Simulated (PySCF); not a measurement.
# Nuclear quadrupole coupling in `C1=C[C@@H]2C(c3ccco3)=C[C@H]12`

C₁₀H₈O.
Cartesian coordinates in Å at the GFN2-xTB level; atoms count from 1:
```
atom  x, y, z in Å
C1    -2.8114    0.9281    0.4264
C2    -2.0572    0.2441    1.2806
C3    -1.4554   -0.6434    0.2167
C4    -0.2715   -0.0194   -0.5002
C5     1.1241   -0.1451   -0.2291
C6     1.7810   -0.8508    0.7519
C7     3.1579   -0.6171    0.5519
C8     3.2443    0.2051   -0.5311
O9     2.0266    0.4964   -1.0101
C10   -1.0386    0.6636   -1.3656
C11   -2.3368    0.1565   -0.7867
H12   -3.4862    1.7595    0.5072
H13   -1.8695    0.2980    2.3364
H14   -1.4899   -1.7197    0.3347
H15    1.3291   -1.4508    1.5147
H16    3.9707   -1.0046    1.1313
H17    4.0860    0.6339   -1.0383
H18   -0.8423    1.3666   -2.1515
H19   -3.0706   -0.2918   -1.4465
```

Field gradients from the PBE0/pcSseg-1 density (PySCF, non-relativistic), principal values in atomic units, ordered |Vxx| ≤ |Vyy| ≤ |Vzz|:

```
atom      Vxx      Vyy     Vzz
  O9  -0.6890  -0.7579  1.4469
```

Find the asymmetry η = (Vxx − Vyy)/Vzz and the couplings χ = eQV/h (234.96 MHz × Q in barn × V in au), with Q(17O) = −0.0256 b.

```
atom        environment  nucleus     η  χzz (MHz)  χxx (MHz)  χyy (MHz)
  O9  furan-type oxygen      17O  0.05      -8.70       4.14       4.56
```

The tensor is traceless: Vxx + Vyy + Vzz = 0.

What is Vzz at O9 in SI units (1 au = 9.71736 × 10²¹ V/m²)?

1.4469 au = 14.060 × 10²¹ V/m².

What couplings would deuterons (Q(2H) = 0.00286 b) have in place of the hydrogens, at this geometry?

```json
{"atom": "H12", "bonded to": "C1", "bond length (Å)": "1.074", "Vzz (au)": "0.3453", "η": "0.03", "χzz (kHz)": "232"}
{"atom": "H13", "bonded to": "C2", "bond length (Å)": "1.074", "Vzz (au)": "0.3458", "η": "0.03", "χzz (kHz)": "232"}
{"atom": "H14", "bonded to": "C3", "bond length (Å)": "1.083", "Vzz (au)": "0.3263", "η": "0.01", "χzz (kHz)": "219"}
{"atom": "H15", "bonded to": "C6", "bond length (Å)": "1.071", "Vzz (au)": "0.3505", "η": "0.06", "χzz (kHz)": "236"}
{"atom": "H16", "bonded to": "C7", "bond length (Å)": "1.071", "Vzz (au)": "0.3500", "η": "0.06", "χzz (kHz)": "235"}
{"atom": "H17", "bonded to": "C8", "bond length (Å)": "1.072", "Vzz (au)": "0.3403", "η": "0.11", "χzz (kHz)": "229"}
{"atom": "H18", "bonded to": "C10", "bond length (Å)": "1.073", "Vzz (au)": "0.3471", "η": "0.04", "χzz (kHz)": "233"}
{"atom": "H19", "bonded to": "C11", "bond length (Å)": "1.084", "Vzz (au)": "0.3254", "η": "0.01", "χzz (kHz)": "219"}
```

Geometry: GFN2-xTB, one conformer, isolated molecule. GFN2-xTB bond lengths can be off by several hundredths of an ångström, more for odd bonds, and the gradients follow them. With so small a basis the couplings can be 20 % off.

Run time: the PBE0/pcSseg-1 NMR shielding run behind this (19 atoms in its input) took 58 s (wall time) on one thread of Intel Xeon Platinum 8488C, with a peak memory of 1 GiB. The host was shared with other jobs.
